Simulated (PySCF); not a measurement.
CHO2 (SMILES [O]C=O), doublet, geometry from GFN2-xTB.

The PySCF input:
```python
from pyscf import gto, scf, dft

mol = gto.Mole()
mol.atom = '''
    O    -1.07370959   -0.42926071   -0.00428227
    C    -0.04616944    0.18751753    0.00141223
    O     1.15027992    0.11826974    0.00194013
    H    -0.33554598    1.36282262    0.01026371
'''
mol.basis = '6-311g**'
mol.spin = 1
mol.verbose = 4
mol.build()

mf = dft.UKS(mol)
mf.xc = 'camb3lyp'
mf.kernel()
```

Question: What does this run give for the dipole moment, Mulliken (on the basis functions themselves) charges in atom order, number of basis functions, nuclear repulsion energy?

Answer: 
| Quantity | Result |
|---|---|
| dipole moment | 1.66 D |
| Mulliken (on the basis functions themselves) charges in atom order | O1 -0.23, C2 0.27, O3 -0.23, H4 0.18 |
| number of basis functions | 60 |
| nuclear repulsion energy | 64.1669 Eh |

These values belong to the state on which the SCF converged, which isn't shown to be the lowest.
